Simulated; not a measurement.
A set of 12 reactions (substitution), with CCSD(T)/CBS values in kJ/mol:

| reaction | ΔE |
| --- | --- |
| `OCC=S` + `[OH][AlH2]` → `[AlH2][O]C=S` + CH₃OH | 28.4 |
| `[AlH2][CH2]CBr` + HI → `[AlH2][CH2]CI` + HBr | -12.1 |
| `C=CS[Si](F)(F)F` + `C#CCO` → `C#CCOC=C` + `F[Si](F)(F)S` | 6.7 |
| `CSC(C)C` + `O[SiH](F)[NH][GeH3]` → `C[N]([GeH3])[SiH](O)F` + `CC(C)S` | 32.5 |
| `CB(N)O` + `[Na][SH]` → `C[S][Na]` + `NBO` | 83.5 |
| `N/C(O)=C\F` + CH₃SH → `CS/C=C(/N)O` + H–F | -92.7 |
| `BSC` + `[NH2][Al]([F])[SH]` → `C[S][Al]([NH2])[F]` + `BS` | 16.7 |
| `CC[N](C)[GaH][CH3]` + `[CH3][SnH]([OH])[F]` → `CC[O][SnH]([CH3])[F]` + `C[NH][GaH][CH3]` | 24.3 |
| `CN[SiH3]` + `C[SiH2]SS` → `C[SiH2]SSC` + `N[SiH3]` | -46.6 |
| `CCC(=O)CC` + `BN[SiH2]Cl` → `BN(CC)[SiH2]Cl` + `CCC=O` | 59.2 |
| `N#CC1CCCC1` + `OC(F)[SiH3]` → `N#COC(F)[SiH3]` + `C1CCCC1` | 101.3 |
| `CCCCCC(C)C` + `[NH2][Cd][OH]` → `CC(C)[O][Cd][NH2]` + `CCCCC` | 36.6 |

Program: an electronic-structure code. Geometries: PBE0-D4/def2-TZVP. ΔE: electronic, gas phase. CCSD(T)/CBS adds triple-zeta CCSD(T) − MP2 to the extrapolated MP2 energy (def2 sets, frozen cores). This one scheme is used for every species. Double bonds are as drawn, so ΔE can hold a change between cis and trans. DFT in def2-TZVPP. B3LYP here is the variant with VWN-RPA as its local correlation; programs differ in this. Elements past krypton have def2 core potentials. For Br, Cd, Ga, Ge, I, Na, Sn outer-core shells are correlated without core-valence functions, which leaves a few kJ/mol of doubt a bond. Scalar relativity is left out up to krypton. One conformer a species, not always the lowest.

Give the mean, mean absolute and largest difference (level minus CCSD(T)/CBS, kJ/mol) for: PBE0-D4, B3LYP-D4, ωB97X-V, ωB97M-V, B2PLYP, PBE, HF/def2-TZVPP, MP2/def2-TZVPP, SCS-MP2/def2-TZVPP, CCSD/def2-TZVPP, CCSD(T)/def2-TZVPP, MP2/def2-QZVPP, SCS-MP2/def2-QZVPP, HF/CBS(def2). (An estimate is asked.)

Computed: 
```json
{"level": "PBE0-D4", "mean": "-1.6", "mean absolute": "3.0", "largest": "-10.4"}
{"level": "B3LYP-D4", "mean": "-2.9", "mean absolute": "6.0", "largest": "-13.0"}
{"level": "ωB97X-V", "mean": "-1.0", "mean absolute": "5.3", "largest": "12.1"}
{"level": "ωB97M-V", "mean": "-0.1", "mean absolute": "3.7", "largest": "9.4"}
{"level": "B2PLYP", "mean": "-2.0", "mean absolute": "5.3", "largest": "-10.5"}
{"level": "PBE", "mean": "-2.8", "mean absolute": "6.1", "largest": "-18.5"}
{"level": "HF/def2-TZVPP", "mean": "-1.2", "mean absolute": "11.7", "largest": "32.7"}
{"level": "MP2/def2-TZVPP", "mean": "-0.6", "mean absolute": "2.7", "largest": "-15.3"}
{"level": "SCS-MP2/def2-TZVPP", "mean": "-1.0", "mean absolute": "2.4", "largest": "-4.9"}
{"level": "CCSD/def2-TZVPP", "mean": "0.4", "mean absolute": "4.2", "largest": "12.4"}
{"level": "CCSD(T)/def2-TZVPP", "mean": "-0.4", "mean absolute": "3.2", "largest": "6.4"}
{"level": "MP2/def2-QZVPP", "mean": "-0.3", "mean absolute": "4.1", "largest": "-18.9"}
{"level": "SCS-MP2/def2-QZVPP", "mean": "-0.7", "mean absolute": "1.4", "largest": "-4.0"}
{"level": "HF/CBS(def2)", "mean": "-1.2", "mean absolute": "11.5", "largest": "32.9"}
```

The largest T1 diagnostic in the set is 0.018, for `[AlH2][O]C=S` (customary mark 0.02).

CCSD(T)/CBS is a level of theory with its own doubt, and the functionals carry their triple-zeta basis error, so these figures describe this set and don't rank the functionals.

Wall-clock times of runs on species here (2 to 26 atoms): PBE0-D4/def2-TZVPP single point (48 runs), 0.15 to 15 s each on 2 to 6 threads, plus one NVIDIA H100 GPU for 12 of the runs; wB97X-V/def2-TZVPP single point (48 runs), 0.4 to 17 s each on 2 to 6 threads, plus one NVIDIA H100 GPU for 12 of the runs; wB97M-V/def2-TZVPP single point (48 runs), 0.55 to 22 s each on 2 to 6 threads, plus one NVIDIA H100 GPU for 12 of the runs; CCSD(T)/def2-QZVPP single point (13 runs), 0.75 to 87 s each on 2 to 4 threads, plus one NVIDIA H100 GPU for 4 of the runs; CCSD(T)/def2-TZVPP single point (48 runs), 0.25 s to 17 min each on 2 to 6 threads, plus one NVIDIA H100 GPU for 15 of the runs; PBE0-D4/def2-TZVP vibrational analysis (36 runs), 1.2 s to 4.4 min each on 2 to 4 threads, plus one NVIDIA H100 GPU for 5 of the runs. They ran on various AMD EPYC, Arm Neoverse and Intel Xeon processors (where recorded). Some hosts and some GPUs were shared, and the program was a development build.
